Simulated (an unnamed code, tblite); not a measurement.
Forces on BeMe(CCH) (C3H4Be) at its PBE0-D4/def2-TZVP geometry. The state is a singlet with charge 0.

The xTB rows come from tblite.

GFN1-xTB (tblite), largest force 0.84 eV/Å:

```xyz
8
positions Å, forces eV/Å
Be   -0.007   -0.046   -0.041    0.091    0.624    0.549
C    -0.190   -1.294   -1.140   -0.049   -0.337   -0.297
H     0.630   -1.323   -1.866   -0.255   -0.229   -0.013
H    -1.119   -1.202   -1.713    0.216   -0.261   -0.054
H    -0.214   -2.272   -0.648   -0.028    0.027   -0.341
C     0.173    1.179    1.039    0.055    0.377    0.332
C     0.305    2.082    1.835   -0.011   -0.075   -0.066
H     0.422    2.877    2.536   -0.019   -0.126   -0.111
```

GFN2-xTB (tblite), largest force 0.62 eV/Å:

```
Be 0.054 0.368 0.324
C -0.020 -0.135 -0.119
H -0.275 -0.233 0.000
H 0.237 -0.268 -0.045
H -0.028 0.045 -0.357
C 0.068 0.462 0.407
C 0.009 0.063 0.056
H -0.044 -0.302 -0.266
```

r2SCAN-D4/def2-TZVP (unnamed code), largest force 0.35 eV/Å:

```
Be -0.001 -0.006 -0.005
C 0.008 0.052 0.046
H -0.011 -0.021 -0.011
H 0.006 -0.022 -0.013
H -0.003 -0.011 -0.024
C -0.034 -0.228 -0.201
C 0.038 0.258 0.228
H -0.003 -0.022 -0.020
```

Wall-clock with 8 atoms in the input: r2SCAN-D4/def2-TZVP single point in the unnamed code, 1.8 s on 4 threads. Ran on Arm Neoverse V1. Time covers all that its run computed. The hosts were shared, and the unnamed code was a development build.
